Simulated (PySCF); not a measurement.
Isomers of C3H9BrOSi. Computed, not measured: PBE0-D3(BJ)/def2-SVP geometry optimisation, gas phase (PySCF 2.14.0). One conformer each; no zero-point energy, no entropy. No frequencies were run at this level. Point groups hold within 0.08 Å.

Task: Rank from lowest to highest electronic energy at this level (kcal/mol).
A. `[CH3:1][CH2:2][CH2:3][O:4][SiH2:5][Br:6]` with C1–C2–C3–O4 180°, C2–C3–O4–Si5 169°, C3–O4–Si5–Br6 -56°
B. `[CH3:1][C:2]([CH3:3])([Br:4])[SiH2:5][OH:6]` with C1–C2–Si5–O6 58°, C2–Si5–O6–H 54°

Result: A (0.0), B (17.5).

As drawn, the higher has an O–H bond and an Si–C bond, which the lower lacks.

| SMILES | E (Eh) | E rel (kcal/mol) | dipole (D) | point group | A, B, C (MHz) |
| --- | --- | --- | --- | --- | --- |
| CCCO[SiH2]Br | -3057.50608 | 0.0 | 1.51 | C1 | 3654, 700.8, 609.4 |
| CC(C)(Br)[SiH2]O | -3057.47818 | 17.5 | 1.50 | C1 | 2216, 1436, 1134 |

Of two timed runs behind this (PBE0-D3(BJ)/def2-SVP geometry optimisation; inputs of 15 atoms), the shorter took 65 s of wall time and the longer 66 s, on one thread of Arm Neoverse N1 (where recorded). Some hosts were shared with other jobs.
